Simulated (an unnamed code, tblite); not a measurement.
Removing and adding an electron: C₃H₉F₃GaP (relaxed from a model of Ga(PF3)Me3, whose bonding it doesn't keep). Total charge 0; singlet. Geometry: PBE-D4/def2-SVP. The unnamed code, gas phase; energy differences of separate SCF runs; the oxidised species was run as a doublet alone; the reduced species was run as a doublet alone.

```
atom   x (Å)   y (Å)   z (Å)
 Ga1  -0.140  -0.747   0.062
  P2   0.128   2.809  -0.586
  F3   0.826   1.362  -0.955
  F4   0.406   2.754   1.005
  F5   1.393   3.722  -0.996
  C6  -1.863   0.216   0.384
  H7  -2.595  -0.506   0.807
  H8  -2.317   0.613  -0.549
  H9  -1.769   1.041   1.120
 C10   1.200  -0.800   1.527
 H11   0.816  -1.410   2.372
 H12   1.379   0.222   1.919
 H13   2.168  -1.233   1.207
 C14   0.063  -1.834  -1.588
 H15   1.119  -1.867  -1.927
 H16  -0.568  -1.460  -2.419
 H17  -0.246  -2.882  -1.382
```

The xTB rows come from tblite. In the singlet geometry the species has come apart into loosely held pieces. In the doublet geometry the species has come apart into loosely held pieces.

(1) Estimate orbital energies and vertical ionisation energies and electron affinities at: GFN1-xTB; GFN2-xTB; PBE-D4/def2-SVP; PBE0-D4/def2-SVP; PBE0-D4/def2-TZVP.

Results:

(1) 
```json
{"level": "GFN1-xTB", "−HOMO (eV)": "10.78", "vertical IE (eV)": "13.41", "−LUMO (eV)": "8.33", "vertical EA (eV)": "4.17", "HOMO–LUMO gap (eV)": "2.45", "IE − EA (eV)": "9.24", "remarks": "–"}
{"level": "GFN2-xTB", "−HOMO (eV)": "10.08", "vertical IE (eV)": "12.78", "−LUMO (eV)": "6.83", "vertical EA (eV)": "3.60", "HOMO–LUMO gap (eV)": "3.25", "IE − EA (eV)": "9.19", "remarks": "–"}
{"level": "PBE-D4/def2-SVP", "−HOMO (eV)": "5.95", "vertical IE (eV)": "–", "−LUMO (eV)": "1.74", "vertical EA (eV)": "-0.93", "HOMO–LUMO gap (eV)": "4.22", "IE − EA (eV)": "–", "remarks": "HOMO above zero (-1 doublet)"}
{"level": "PBE0-D4/def2-SVP", "−HOMO (eV)": "7.23", "vertical IE (eV)": "–", "−LUMO (eV)": "0.86", "vertical EA (eV)": "-1.06", "HOMO–LUMO gap (eV)": "6.36", "IE − EA (eV)": "–", "remarks": "HOMO above zero (-1 doublet)"}
{"level": "PBE0-D4/def2-TZVP", "−HOMO (eV)": "7.31", "vertical IE (eV)": "9.22", "−LUMO (eV)": "1.15", "vertical EA (eV)": "–", "HOMO–LUMO gap (eV)": "6.16", "IE − EA (eV)": "–", "remarks": "–"}
```

Run but left out: PBE-D4/def2-TZVP (charge +1 doublet: an occupied level 0.31 eV above an empty one).   A HOMO above zero means that the electron is unbound at that level or that self-interaction error raises the level; the energy of removing that electron tells which. Raw xTB energy differences between charge states are shifted by several eV; the methods need an empirical correction for them. Sets without diffuse functions give affinities that are too small. A negative affinity means that the extra electron isn't bound; its size then hangs on the basis.

Wall time of the runs with 17 atoms in the input: PBE-D4/def2-SVP single point in the unnamed code (2 runs), 5.5 to 10 s each on 4 threads; PBE0-D4/def2-SVP single point in the unnamed code (2 runs), 9.5 to 20 s each on 4 threads; PBE0-D4/def2-TZVP single point in the unnamed code (2 runs), 21 to 87 s each on 4 threads. They ran on Intel Xeon at 2.5 GHz. Each time covers all that its run computed. The hosts were shared, and the unnamed code was a development build.
